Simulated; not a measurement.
Exchange energies: the exact (Fock) value of the Kohn-Sham orbitals and density-functional approximations, as 100 (|E| - |E exact|)/|E exact|, negative where the magnitude is too small. Species: Xe [Xe]; He [He]; Se+ [Ar] 3d10 4s2 4p3. Calculated with a radial shooting solver on a logarithmic mesh with Libxc functionals: non-relativistic Kohn-Sham, exchange-only B88, spin-polarised, spherical densities, point nucleus. Every spin shell is full or empty, so the densities are truly spherical. Functionals are evaluated on that one density, not self-consistently.

functional             Xe        He       Se+
exact (hartree)  -178.992  -1.01216  -85.1851
LDA                 -4.72    -13.60     -5.59
WC                  -0.85     -2.88     -0.91
AM05                -4.42    -10.33     -5.11
SOGGA               -2.24     -5.50     -2.51
APBE                +0.28     +0.90     +0.53
SCAN                +0.14     +0.72     +0.30
MS2                 -0.62     +0.95     -0.34
TASK                -2.21     +0.72     -2.43

Timing: 3 timed runs behind this took 0.12 to 0.33 s of wall time each, on one thread (processor not recorded).
